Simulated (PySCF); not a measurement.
A geometry optimisation was started from the structure below. H2Sb (intended: SMILES [SbH2]), bond Sb1-H2 stretched by 1.4 A.

```xyz
3

Sb     0.3480     1.1560     0.0452
H     -1.8548    -1.0500    -0.0265
H      1.5069    -0.1061    -0.0188
```
Charge 0, spin multiplicity 2.

Calculation: PBE-D3(BJ)/def2-SVP with def2 ECPs, unrestricted, density fitting in PySCF.

After 11 energy evaluations (one with an unconverged SCF) the intended bonds are there. Against the start: Newly counted as bonds: Sb1–H2 (3.12 → 1.74 Å). The end point (C2v): minimum.

Final geometry:
Bond lengths (Å): Sb1–H2 1.739, Sb1–H3 1.739; angles (°): H2–Sb1–H3 89.4.

At the end point <S²> = 0.75. Spin–orbit coupling is left out, which matters for heavy atoms. Bonds are judged by distance (1.2 times the sum of covalent radii, 1.32 for bridging hydrogen, 1.5 where pieces are held stiffly; atoms across a flat four-ring of two O, N, S or halogen bridges, and doubly bridged s-block atoms, are not joined).
